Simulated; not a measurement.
Input for the program:
Input:
```yaml
crystal:
  periodic: [false, false, false]
  atoms:
    - {symbol: F, position_ang: [-1.93329424, -1.01662280, -0.00233973]}
    - {symbol: C, position_ang: [-1.22830140, 0.02741489, -0.00872075]}
    - {symbol: F, position_ang: [-1.88585171, 1.10186364, -0.02477562]}
    - {symbol: I, position_ang: [0.78758721, -0.01757843, 0.00559175]}
basis:
  gaussian:
    orbitals: STO-3G
hamiltonian:
  xc: blyp
  dispersion: d4
total_charge: 1
```

Task: What is the computed total energy (BLYP-D4/STO-3G run with an electronic-structure code)?

Result: -7086.805828 Ha

Task: Give the number of basis functions at the level BLYP-D4/STO-3G.

Result: 42
